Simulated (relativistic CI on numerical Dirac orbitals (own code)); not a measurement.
Slater and spin-orbit integrals, Lr⁸⁹⁺

Method of calculation: Dirac-Coulomb-Breit CI, separate exchange-only KLI orbitals for each configuration, model QED (radiative potential, 1s self-energy scaled to tabulated hydrogen-like ionisation energies), unscaled Slater integrals (own radial code, finite nucleus).

Slater integrals F^k, G^k are unscaled and averaged over j, outside the closed core [Ne]; ζ comes from projecting the Hamiltonian with its Breit term on Σ l·s of the shell.

- 3s²3p²: F^2(3p,3p) = 796870, ζ(3p) = 1.0167e+07 cm⁻¹; <r>(3p) = 0.1187, <r^2>(3p) = 0.01652 (bohr units).
- 3s²3p3d: ζ(3p) = 1.0166e+07, F^2(3p,3d) = 815490, G^1(3p,3d) = 851250, G^3(3p,3d) = 570860, ζ(3d) = 1.1985e+06 cm⁻¹; <r>(3p) = 0.1188, <r^2>(3p) = 0.01653, <r>(3d) = 0.1082, <r^2>(3d) = 0.01351 (bohr units).
- 3s3p³: F^2(3p,3p) = 796780, G^1(3s,3p) = 1.0388e+06, ζ(3p) = 1.0169e+07 cm⁻¹; <r>(3s) = 0.1159, <r^2>(3s) = 0.01552, <r>(3p) = 0.1187, <r^2>(3p) = 0.01652 (bohr units).

Averages of the first 10 configurations, taken without configuration mixing, which lowers the lowest level and can move excited configurations by several eV; other configurations of the list can lie among them:

| Configuration | Parity | States | Average energy above the lowest level (eV) |
| --- | --- | --- | --- |
| 3s²3p² | even | 15 | 2512.9 |
| 3s²3p3d | odd | 60 | 3715.8 |
| 3s3p³ | odd | 40 | 4079.4 |
| 3s²3d² | even | 45 | 4932.4 |
| 3p⁴ | even | 15 | 5682.7 |
| 3s3p²3d | even | 300 | 5266.5 |
| 3p²3d² | even | 675 | 8038.5 |
| 3s3p3d² | odd | 540 | 6467.1 |
| 3p³3d | odd | 200 | 6853.8 |
| 3s²3d4s | even | 20 | 9506.1 |

The run behind this took 1.2 s on one thread (processor not recorded).
